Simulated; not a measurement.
All-electron atom: U in [Rn] 5f4 6d1 7s1 (not the ground configuration).

Calculated with a radial shooting solver on a logarithmic mesh with Libxc functionals: scalar-relativistic Kohn-Sham, LDA (Slater exchange, Perdew-Wang correlation), spin-unpolarised, spherical densities, finite nucleus; Fermi nuclear charge, rms radius 5.8571 fm.

Energy parts (hartree):
part                       energy
total                 -27947.4289
kinetic                32809.7599
electron-nucleus      -70722.3991
Hartree                10423.2708
exchange-correlation    -458.0605

Orbitals (lengths in bohr, moments of r in powers of bohr):
| orbital | occ. | eigenvalue (hartree) | <r> |
|---|---|---|---|
| 1s | 2 | -4256.682 | 0.01367 |
| 2s | 2 | -795.9340 | 0.05736 |
| 2p | 6 | -662.0547 | 0.05341 |
| 3s | 2 | -200.8438 | 0.1480 |
| 3p | 6 | -163.6565 | 0.1522 |
| 3d | 10 | -131.2091 | 0.1384 |
| 4s | 2 | -51.02687 | 0.3205 |
| 4p | 6 | -38.86871 | 0.3452 |
| 4d | 10 | -26.58448 | 0.3582 |
| 4f | 14 | -13.55320 | 0.3547 |
| 5s | 2 | -11.22985 | 0.6671 |
| 5p | 6 | -7.45911 | 0.7516 |
| 5d | 10 | -3.48951 | 0.8854 |
| 5f | 4 | -0.01799 | 1.709 |
| 6s | 2 | -1.65150 | 1.484 |
| 6p | 6 | -0.76988 | 1.856 |
| 6d | 1 | -0.05474 | 3.774 |
| 7s | 1 | -0.13958 | 4.264 |

The highest occupied level is 5f at -0.490 eV. The electron density at the nucleus is 6.736e+06 e/bohr^3 (large components only). The density falls to 0.001 e/bohr^3 at r = 5.19 bohr.

Time and hardware: the calculation behind this took 0.26 s (wall time) on one thread (processor not recorded).
